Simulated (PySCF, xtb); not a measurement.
CH7ClOSi3, SMILES [Si@@H]1(Cl)OC[SiH2][SiH2]1. The values are those of a single conformer.

Harmonic wavenumbers (cm⁻¹) from GFN2-xTB (xtb) at its own minimum, in rising order: 44, 83, 112, 198, 259, 320, 380, 389, 420, 444, 480, 502, 527, 549, 615, 632, 682, 697, 766, 771, 793, 816, 1094, 1203, 1274, 1478, 2184, 2194, 2208, 2217, 2305, 2894, 2945.

Q: What does PBE0-D3(BJ)/def2-SVP run with PySCF 2.14.0 give at its own minimum? (An estimate is asked for; the answer gives what the named calculation found.)

A: 48, 122, 128, 257, 297, 351, 388, 414, 435, 484, 537, 560, 625, 628, 672, 739, 748, 784, 831, 855, 898, 922, 1116, 1250, 1276, 1456, 2222, 2230, 2233, 2248, 2285, 3040, 3126. Paired by order, the mean absolute difference is 55 cm⁻¹ and the zero-point energies are 46.4 and 48.9 kcal/mol.
